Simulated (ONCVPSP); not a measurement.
**What the settings do to the ONCV potential of neptunium (Np)**

Base potential:

neptunium (Np), optimised norm-conserving Vanderbilt (ONCV), made with ONCVPSP 4.0.1 (PBE, scalar-relativistic). Core [Xe] 4f14 5d10, reference 5f4 6s2 6p6 6d1 7s1.5 (charge +0.5). Waves: 6s+7s: rc 2.20 bohr, ncon 4, nbas 7, qcut 6.4 1/bohr, 2 projectors; 6p: rc 2.10 bohr, ncon 4, nbas 8, qcut 3.9 1/bohr, 2 projectors, debl 3.9 Ha; 6d: rc 4.00 bohr, ncon 4, nbas 9, qcut 4.5 1/bohr, 2 projectors, debl 2.1 Ha; 5f: rc 1.15 bohr, ncon 4, nbas 8, qcut 10 1/bohr, 3 projectors, debl 1.6 Ha. Local part: polynomial inside 0.80 bohr (lpopt 2, dvloc0 0 Ha). Core correction: none.

All-electron outer shells of the reference configuration (PBE, scalar-relativistic, ld1.x):

```csv
shell,level (eV),outermost node (bohr),outermost maximum (bohr)
5d,-107.60,0.42,0.78
6s,-52.91,0.76,1.32
6p,-26.95,0.87,1.58
5f,-7.21,0.43,1.02
7s,-6.79,1.71,3.34
6d,-4.97,1.05,2.32
```

Cutoffs, loose and tight: the cutoffs (Ha) at which the residual kinetic energy of the hardest occupied pseudo-wave falls to 1 and 0.1 mHa per electron. They do not see the model core or the augmentation charge, which bear on the density cutoff. Test errors are all-electron minus pseudo excitation energies from the reference, over the configurations 5f4 6s2 6p6 6d1 7s2; 5f4 6s2 6p6 6d1 7s1; 5f4 6s2 6p6 6d1 7s0; 5f4 6s2 6p6 6d1 7s0 7p2. A dash means not determined; rows that change the core or the reference have their own tests.

A true bound ghost makes a file unfit for plane-wave use even where its test errors are small: the radial tests pick states by their node count and pass the ghost by.

| change | outcome | cutoff, loose | cutoff, tight | bound ghosts | GHOST(+) flags above zero | largest test error (meV) |
| --- | --- | --- | --- | --- | --- | --- |
| base | generated | 79 Ha | 193 Ha | s, p, f | d, f | -8.6 |
| p: rc 1.72 | generated | 79 Ha | 193 Ha | s, p, f | d, f | -8.7 |
| p: rc 1.92 | generated | 79 Ha | 193 Ha | s, p, f | d, f | -8.7 |
| p: rc 2.12 | generated | 79 Ha | 193 Ha | s, p, f | d, f | -8.6 |
| p: rc 2.34 | generated | 79 Ha | 193 Ha | s, p, f | d, f | -8.5 |
| p: rc 2.88 | generated | 79 Ha | 193 Ha | s, p, f | d, f | +45 |

What comes out with this change to the base: p: rc 2.54?

outcome: generated; cutoff, loose: 79 Ha; cutoff, tight: 193 Ha; bound ghosts: s, p, f; GHOST(+) flags above zero: d, f; largest test error (meV): +11.

What comes out with this change to the base: p: rc 2.98?

outcome: generated; cutoff, loose: 79 Ha; cutoff, tight: 193 Ha; bound ghosts: s, p, f; GHOST(+) flags above zero: d, f; largest test error (meV): +56.

What comes out with this change to the base: p: rc 1.42?

outcome: generated; cutoff, loose: 79 Ha; cutoff, tight: 193 Ha; bound ghosts: s, f, p; GHOST(+) flags above zero: d, f; largest test error (meV): -66.

Reading the sweep of the p radius (base included, trends over the rows without a ghost): Bound ghosts are found at 1.42, 1.72, 1.92, 2.1, 2.12, 2.34, 2.54, 2.88, 2.98 bohr. Every judged row has one, so this setting neither creates nor removes them.

Run times: 9 timed runs behind this took 11 to 12 s of wall time each (median 11 s), on one thread (processor not recorded).
